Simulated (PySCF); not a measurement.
A GIAO shielding run with PySCF 2.14 (density fitting, non-relativistic, gas phase) on Chlorodimethylsilane, C$_{2}$H$_{7}$ClSi:

```
$ OMP_NUM_THREADS=1 python probes_run.py task.json out

{"job": {"kind": "nmr", "xc": "wB97X-D", "basis": "pcSseg-2", "pop": false}, "charge": 0, "multiplicity": 1}
C     -1.515397     0.177022     0.423381
Si     0.159713     0.604830    -0.259200
C      1.309159    -0.856344    -0.292653
Cl     1.001752     2.065839     0.942406
H     -2.007446    -0.562071    -0.215050
H     -2.153280     1.061529     0.475617
H     -1.427340    -0.240496     1.428895
H      0.037173     1.201581    -1.613855
H      2.295377    -0.563523    -0.658276
H      1.426501    -1.279940     0.707252
H      0.915859    -1.634056    -0.953211
```

Hardware: 1 thread of an Arm Neoverse V2, shared host.

Task: How large is the calculation?

Result: 50 electrons, 256 basis functions and 739 auxiliary functions.

Task: How long does it take, and how much memory does it need?

Result: 25 s of wall time, with 11 SCF cycles and 6 response iterations; peak memory 1 GiB. Times on a shared host scatter by some tens of per cent.

Task: And these other runs on the same molecule and hardware: GIAO shielding at B97-2/pcSseg-2; GIAO shielding at KT3/pcSseg-2; GIAO shielding at PBE0/pcSseg-2?

Result: B97-2/pcSseg-2: 256 functions, 18 s; KT3/pcSseg-2: 256 functions, 26 s; PBE0/pcSseg-2: 256 functions, 20 s.
